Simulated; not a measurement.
`CC(C)CCS` + `[NH2][AlH2]` → `C[CH](C)[AlH][NH2]` + `CCS`  (formal exchange of groups at a C–C bond)

Gas-phase electronic energies from the program, PBE0-D4/def2-TZVP geometries. CCSD(T)/CBS adds triple-zeta CCSD(T) − MP2 to the extrapolated MP2 energy (def2 sets, frozen cores). This one scheme is used for every species. Each species was taken in one conformer, which may not be the lowest.

```tsv
species	HF/def2-TZVPP energy (Eh)
`CC(C)CCS`	-593.94527
`[NH2][AlH2]`	-298.75458
`C[CH](C)[AlH][NH2]`	-415.90234
`CCS`	-476.80201
```

(1) Work out ΔE.

Largest T1 diagnostic among the species: 0.011.

Answers

(1) ΔE = (-415.90234) + (-476.80201) − (-593.94527) − (-298.75458) = -0.00450 Eh = -0.12 eV. CCSD(T)/CBS gives -0.10 eV.

In def2-TZVPP, CCSD(T) changes the Hartree–Fock value by +0.04 eV (the triples alone add +0.01 eV) and MP2 changes it by +0.05 eV. From BLYP to BHLYP (50 % exact exchange), in def2-TZVPP and without D4, ΔE moves by +0.11 eV. The D4 term adds +0.07 eV with B3LYP and +0.04 eV with PBE0; it sums over pairs of atoms, weighted by their polarisabilities, and B3LYP, whose exchange is more repulsive, gets the larger term.

B3LYP here is the variant with VWN-RPA as its local correlation; programs differ in this.

Wall times of runs on species here: PBE0-D4/def2-TZVP vibrational analysis (3 runs), 46 s to 3.3 min each. They ran on 2 to 4 threads of AMD EPYC 7R13 or Intel Xeon Platinum 8259CL (where recorded), plus one NVIDIA H100 GPU for one of the runs. Some shared hosts and GPUs; development build.
